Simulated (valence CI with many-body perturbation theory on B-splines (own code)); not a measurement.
# Forbidden lines of Sg XXIV

Computed by configuration interaction combined with many-body perturbation theory (CI+MBPT): five valence electrons over a frozen Dirac-Fock core [Xe] 4f14 5d10, radial functions for each j: 7 s, 7 p, 7 d, 7 f, 4 g, 2 h, with the one-electron correlation potential Σ1, the two-electron term Σ2, the three-electron term Σ3, Breit, model QED; selected CI, second order for the rest, scaled by the run's own slope (own B-spline code, finite nucleus).

No measured spectrum was set against this ion. As an estimate, terms of the open shell hold to a few per cent of their energy, and close levels can change places; configurations with another count of f electrons can be misplaced by thousands of cm⁻¹. Among the levels kept, up to 1000 cm⁻¹ of a level comes from second order outside the variational space, and about a tenth of that is noise between levels of different J, which matters for small intervals. The start configuration was taken from a lighter ion of the sequence.

Lines 1 to 50 of 120 in falling wavelength, among levels below 261080 cm⁻¹, chosen from the decays that carry over 1 % of a level's rate. Wavelengths and rates use the calculated energies, so an error of 2000 cm⁻¹ moves a line at 837.7 nm by 17 % and its rate by three times that or more. Electric multipoles are in the length gauge, E1 and E2 with the static RPA response of the core. S is in atomic units (e²a₀⁴ for E2 and M2, e²a₀⁶ for E3), for M1 in squared Bohr magnetons. Weak lines are less certain than strong ones. Lines between different terms over intervals too small for the method are left out, as are lines whose strength nearly cancels. Where a level lies close to another of its J and parity, the split of strength between their lines is uncertain.

Levels are named by their leading jj configuration (3d3/2^4 stands for four electrons in 3d with j = 3/2), which in mixed levels can hold well under half, so a name can repeat and another be missing. Letters in brackets count levels of one name in rising energy.

```csv
λ vac (nm),Upper,Lower,Type,A (s⁻¹),S (a.u.)
1100,(5f5/2^2 5f7/2 6s^2) J=7/2 [a],(5f5/2^2 5f7/2 6s^2) J=9/2 [a],M1,1.05e+01,4.13e+00
837.7,(5f5/2^2 5f7/2 6s^2) J=15/2,(5f5/2^2 5f7/2 6s^2) J=13/2,M1,2.08e+01,7.26e+00
805.0,(5f5/2 5f7/2^2 6s^2) J=1/2,(5f5/2 5f7/2^2 6s^2) J=3/2 [a],M1,1.39e+01,5.36e-01
767.3,(5f5/2 5f7/2^2 6s^2) J=15/2,(5f5/2 5f7/2^2 6s^2) J=13/2 [a],M1,1.58e+01,4.23e+00
758.9,(5f5/2^3 5f7/2 6s) J=13/2 [a],(5f5/2^3 5f7/2 6s) J=11/2 [a],M1,1.41e+02,3.19e+01
753.5,(5f5/2^2 5f7/2 6s^2) J=9/2 [a],(5f5/2^2 5f7/2 6s^2) J=11/2 [a],M1,1.73e+01,2.74e+00
705.4,(5f5/2^2 5f7/2 6s^2) J=9/2 [b],(5f5/2^2 5f7/2 6s^2) J=7/2 [b],M1,5.08e+01,6.62e+00
704.7,(5f5/2^3 6s^2) J=5/2,(5f5/2^3 6s^2) J=3/2,M1,4.70e+00,3.66e-01
553.0,(5f5/2 5f7/2^2 6s^2) J=13/2 [b],(5f5/2 5f7/2^2 6s^2) J=11/2 [a],M1,8.77e+00,7.69e-01
538.1,(5f5/2^2 5f7/2 6s^2) J=1/2,(5f5/2^2 5f7/2 6s^2) J=3/2 [a],M1,3.72e+01,4.30e-01
536.8,(5f5/2^2 5f7/2 6s^2) J=3/2 [b],(5f5/2^2 5f7/2 6s^2) J=3/2 [a],M1,6.13e+01,1.41e+00
533.0,(5f5/2^2 5f7/2 6s^2) J=3/2 [b],(5f5/2^2 5f7/2 6s^2) J=5/2 [a],M1,1.75e+01,3.94e-01
531.1,(5f5/2^2 5f7/2 6s^2) J=5/2 [b],(5f5/2^2 5f7/2 6s^2) J=5/2 [a],M1,1.51e+01,5.03e-01
526.3,(5f5/2 5f7/2^2 6s^2) J=11/2 [b],(5f5/2 5f7/2^2 6s^2) J=9/2 [a],M1,5.73e+01,3.72e+00
522.4,(5f5/2^2 5f7/2 6s^2) J=13/2,(5f5/2^2 5f7/2 6s^2) J=11/2 [a],M1,1.62e+02,1.20e+01
486.5,(5f5/2^2 5f7/2 6s^2) J=11/2 [b],(5f5/2^2 5f7/2 6s^2) J=13/2,M1,1.46e+01,7.46e-01
479.0,(5f5/2^2 5f7/2 6s^2) J=5/2 [a],(5f5/2^3 6s^2) J=5/2,M1,4.38e+01,1.07e+00
476.0,(5f5/2^2 5f7/2 6s^2) J=3/2 [a],(5f5/2^3 6s^2) J=5/2,M1,2.21e+01,3.53e-01
431.7,(5f5/2^2 5f7/2 6s^2) J=7/2 [a],(5f5/2^3 6s^2) J=5/2,M1,8.67e+00,2.07e-01
429.3,(5f5/2^3 5f7/2 6s) J=11/2 [a],(5f5/2^4 6s) J=9/2,M1,8.27e+02,2.91e+01
423.2,(5f5/2 5f7/2^2 6s^2) J=17/2,(5f5/2 5f7/2^2 6s^2) J=15/2,M1,8.08e+01,4.09e+00
407.5,(5f5/2 5f7/2^2 6s^2) J=11/2 [a],(5f5/2^2 5f7/2 6s^2) J=11/2 [b],M1,4.64e+01,1.40e+00
378.4,(5f5/2^2 5f7/2 6s^2) J=11/2 [b],(5f5/2^2 5f7/2 6s^2) J=9/2 [a],M1,5.21e+01,1.26e+00
373.6,(5f5/2 5f7/2^2 6s^2) J=3/2 [a],(5f5/2^2 5f7/2 6s^2) J=5/2 [b],M1,1.07e+02,8.29e-01
356.7,(5f5/2 5f7/2^2 6s^2) J=7/2 [b],(5f5/2 5f7/2^2 6s^2) J=9/2 [b],M1,5.29e+01,7.12e-01
346.3,(5f5/2 5f7/2^2 6s^2) J=7/2 [b],(5f5/2^2 5f7/2 6s^2) J=7/2 [c],M1,1.34e+02,1.65e+00
346.0,(5f5/2 5f7/2^2 6s^2) J=9/2 [a],(5f5/2^2 5f7/2 6s^2) J=7/2 [b],M1,5.79e+01,8.90e-01
340.0,(5f5/2^2 5f7/2 6s^2) J=7/2 [c],(5f5/2^2 5f7/2 6s^2) J=9/2 [b],M1,3.10e+01,3.61e-01
334.7,(5f5/2 5f7/2^2 6s^2) J=13/2 [a],(5f5/2^2 5f7/2 6s^2) J=13/2,M1,2.16e+02,4.21e+00
330.5,(5f5/2 5f7/2^2 6s^2) J=9/2 [b],(5f5/2^2 5f7/2 6s^2) J=9/2 [b],M1,3.48e+02,4.66e+00
322.8,(5f5/2 5f7/2^2 6s^2) J=15/2,(5f5/2^2 5f7/2 6s^2) J=15/2,M1,4.76e+02,9.50e+00
318.2,(5f5/2 5f7/2^2 6s^2) J=7/2 [a],(5f5/2^2 5f7/2 6s^2) J=7/2 [b],M1,8.42e+01,8.05e-01
318.1,(5f5/2^2 5f7/2 6s^2) J=7/2 [b],(5f5/2^3 6s^2) J=5/2,M1,8.89e+02,8.49e+00
317.0,(5f5/2^2 5f7/2 6s^2) J=9/2 [b],(5f5/2^2 5f7/2 6s^2) J=9/2 [a],M1,1.04e+02,1.23e+00
300.3,(5f5/2 5f7/2^2 6s^2) J=13/2 [b],(5f5/2 5f7/2^2 6s^2) J=13/2 [a],M1,5.97e+01,8.39e-01
296.5,(5f5/2 5f7/2^2 6s^2) J=11/2 [b],(5f5/2^2 5f7/2 6s^2) J=9/2 [b],M1,1.88e+02,2.18e+00
293.5,(5f5/2 5f7/2^2 6s^2) J=5/2 [a],(5f5/2^2 5f7/2 6s^2) J=3/2 [b],M1,1.56e+02,8.78e-01
285.2,(5f5/2^2 5f7/2 6s^2) J=5/2 [a],(5f5/2^3 6s^2) J=3/2,M1,7.65e+02,3.95e+00
284.1,(5f5/2^2 5f7/2 6s^2) J=3/2 [a],(5f5/2^3 6s^2) J=3/2,M1,6.96e+02,2.37e+00
283.1,(5f5/2^2 5f7/2 6s^2) J=7/2 [c],(5f5/2^2 5f7/2 6s^2) J=5/2 [b],M1,4.59e+02,3.09e+00
281.4,(5f5/2 5f7/2^2 6s^2) J=7/2 [c],(5f5/2^2 5f7/2 6s^2) J=7/2 [c],M1,2.21e+02,1.46e+00
278.2,(5f5/2^3 6s^2) J=5/2,(5f5/2^3 6s^2) J=9/2,E2,3.16e-01,2.82e-01
272.2,(5f5/2 5f7/2^2 6s^2) J=9/2 [c],(5f5/2 5f7/2^2 6s^2) J=11/2 [a],M1,8.51e+01,6.37e-01
272.1,(5f5/2^2 5f7/2 6s^2) J=11/2 [a],(5f5/2^3 6s^2) J=9/2,M1,1.59e+03,1.43e+01
269.0,(5f5/2 5f7/2^2 6s^2) J=9/2 [a],(5f5/2^2 5f7/2 6s^2) J=7/2 [a],M1,5.38e+02,3.88e+00
257.5,(5f5/2 5f7/2^2 6s^2) J=11/2 [b],(5f5/2^2 5f7/2 6s^2) J=11/2 [b],M1,7.02e+02,5.33e+00
257.0,(5f5/2 5f7/2^2 6s^2) J=9/2 [c],(5f5/2 5f7/2^2 6s^2) J=7/2 [a],M1,5.79e+02,3.64e+00
254.7,(5f5/2 5f7/2^2 6s^2) J=1/2,(5f5/2^2 5f7/2 6s^2) J=3/2 [b],M1,9.77e+02,1.20e+00
254.5,(5f5/2 5f7/2^2 6s^2) J=1/2,(5f5/2^2 5f7/2 6s^2) J=1/2,M1,1.31e+02,1.60e-01
252.7,(5f7/2^3 6s^2) J=15/2,(5f5/2 5f7/2^2 6s^2) J=15/2,M1,7.86e+02,7.52e+00
```

Run time: the run behind this took 32 min of wall time on one thread of Intel Xeon at 2.3 GHz. The host was shared with other jobs, which can slow a run.
